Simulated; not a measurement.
The numbers below are computed, except where a source is named.
All-electron atom: No XCIV in [He] 2s2 2p5.

Code: a radial shooting solver on a logarithmic mesh with Libxc functionals. Model: Dirac Kohn-Sham, exchange-only PBE, spin-unpolarised, spherical densities, finite nucleus; open shells fill j = l - 1/2 first; Fermi nuclear charge, rms radius 5.9 fm (estimated from 0.836 A^(1/3) + 0.57 fm).

Energy parts (hartree):
part                   energy
total             -22102.6370
kinetic            31665.5058
electron-nucleus  -54640.7500
Hartree             1075.7670
exchange            -203.1598

Orbitals (lengths in bohr, moments of r in powers of bohr):
| orbital | occ. | eigenvalue (hartree) | <r> | <r^2> | small-component weight |
|---|---|---|---|---|---|
| 1s1/2 | 2 | -5903.739 | 0.01161 | 0.0001924 | 1.63e-01 |
| 2s1/2 | 2 | -1449.004 | 0.04708 | 0.002696 | 4.04e-02 |
| 2p1/2 | 2 | -1424.752 | 0.03734 | 0.001792 | 4.05e-02 |
| 2p3/2 | 3 | -1176.616 | 0.04854 | 0.002863 | 3.30e-02 |

The highest occupied level is 2p3/2 at -32017 eV. For comparison, the ionisation energy in NIST's Atomic Spectra Database is 32200 eV (theoretical). In exact Kohn-Sham theory the highest level is minus the ionisation energy, but local and semilocal functionals leave it too shallow, through self-interaction and a potential that decays too fast; potentials with the right tail come closer.

Beside tabulated values, note that spin-unpolarised runs miss the spin-polarisation part of the exchange energy of open shells.

The calculation behind this took 0.04 s of wall time on one thread (processor not recorded).
